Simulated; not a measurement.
Values are calculated unless marked as measured or tabulated.
Species: Pa III. Configuration: [Rn] 5f2 6d1. Level of theory: Dirac Kohn-Sham, PBE, spin-unpolarised, spherical densities, finite nucleus; open shells fill j = l - 1/2 first; Fermi nuclear charge, rms radius 5.6995 fm (a radial shooting solver on a logarithmic mesh with Libxc functionals).

Spin-orbit splittings of the eigenvalues, e(l+1/2) - e(l-1/2), with zeta = 2 splitting/(2l+1) and mean radii in bohr:

\begin{tabular}{lrrrrr}
shell & occ. & splitting (eV) & zeta (eV) & <r> j=l-1/2 & <r> j=l+1/2 \\ \hline
2p & 6 & 3625 & 2417 & 0.04660 & 0.05669 \\
3p & 6 & 832.7 & 555.1 & 0.1406 & 0.1588 \\
3d & 10 & 170.0 & 67.99 & 0.1370 & 0.1424 \\
4p & 6 & 215.8 & 143.9 & 0.3242 & 0.3605 \\
4d & 10 & 39.83 & 15.93 & 0.3579 & 0.3688 \\
4f & 14 & 10.27 & 2.933 & 0.3597 & 0.3651 \\
5p & 6 & 50.18 & 33.45 & 0.7118 & 0.7910 \\
5d & 10 & 7.401 & 2.960 & 0.8917 & 0.9202 \\
5f & 2 & 0.7170 & 0.2049 & 1.532 & 1.576 \\
6p & 6 & 8.186 & 5.457 & 1.693 & 1.919 \\
6d & 1 & 0.6356 & 0.2542 & 2.759 & 2.865 \\
7p & 0 & 1.218 & 0.8121 & 4.248 & 4.691 \\
\end{tabular}

Timing: the calculation behind this needed 0.28 s of wall time on one thread (processor not recorded).
